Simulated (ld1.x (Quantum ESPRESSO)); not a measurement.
praseodymium: PAW pseudisation with LDA (PZ), scalar-relativistic reference atom.

```json
{
  "Element": "praseodymium (Pr)",
  "Generator": "ld1.x (Quantum ESPRESSO) 7.5",
  "Type": "PAW",
  "Functional": "LDA (PZ)",
  "Relativity": "scalar-relativistic",
  "Frozen core": "[Xe] 4f2",
  "Valence charge": "3",
  "Reference configuration": "5d1 6s1 6p1",
  "Partial waves": "6s (bound): rcut 2.60, rcutus 2.85 bohr; 6s channel at 0.05 Ry: rcut 2.60, rcutus 2.85 bohr; 6p (bound): rcut 3.05, rcutus 4.20 bohr; 6p channel at 3.7 Ry: rcut 3.05, rcutus 4.20 bohr; 5d (bound): rcut 2.10, rcutus 2.50 bohr; 5d channel at 1.05 Ry: rcut 2.10, rcutus 2.50 bohr",
  "Local potential": "all-electron potential smoothed inside 2.85 bohr (lloc = -2)",
  "Core correction": "Bessel-smoothed model core inside 1.70 bohr",
  "Augmentation charge": "PSQ, radius 1.95 bohr"
}
```

All-electron outer shells of the reference configuration (LDA (PZ), scalar-relativistic, ld1.x):

| shell | level (eV) | outermost node (bohr) | outermost maximum (bohr) |
| --- | --- | --- | --- |
| 5p | -25.20 | 0.79 | 1.51 |
| 4f | -7.60 | – | 0.68 |
| 6s | -4.62 | 1.77 | 3.57 |
| 5d | -4.07 | 0.90 | 2.11 |
| 6p | -1.95 | 2.10 | 4.70 |

(1) Does the generator finish with these settings?

## Answers

(1) No. ld1.x (Quantum ESPRESSO) 7.5 stopped with "new_paw_hamiltonian: negative rho": the spherical valence density built from the smooth waves and the augmentation charge turned negative at some radius.

Timing: the run behind this lasted 0.24 s of wall time on one thread (processor not recorded).
